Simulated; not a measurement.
Species: neutral hydrogen. Configuration: 2s1 (not the ground configuration).

All-electron calculation, Dirac Kohn-Sham, PW91, spin-unpolarised, spherical densities, finite nucleus; Gaussian nuclear charge, rms radius 0.8783 fm. Program: a radial shooting solver on a logarithmic mesh with Libxc functionals.

Energy parts (eV):
total: -3.443
kinetic: 3.304
electron-nucleus: -6.710
Hartree: 2.081
exchange-correlation: -2.118

Orbitals (lengths in bohr, moments of r in powers of bohr):
\begin{tabular}{lrrr}
orbital & occ. & eigenvalue (eV) & <r> \\ \hline
2s1/2 & 1 & -1.9893 & 5.900 \\
\end{tabular}

The highest occupied level is 2s1/2 at -1.989 eV. The electron density at the nucleus is 0.03997 e/bohr^3.

Timing: the run behind this took 0.07 s of wall time on one thread (processor not recorded).
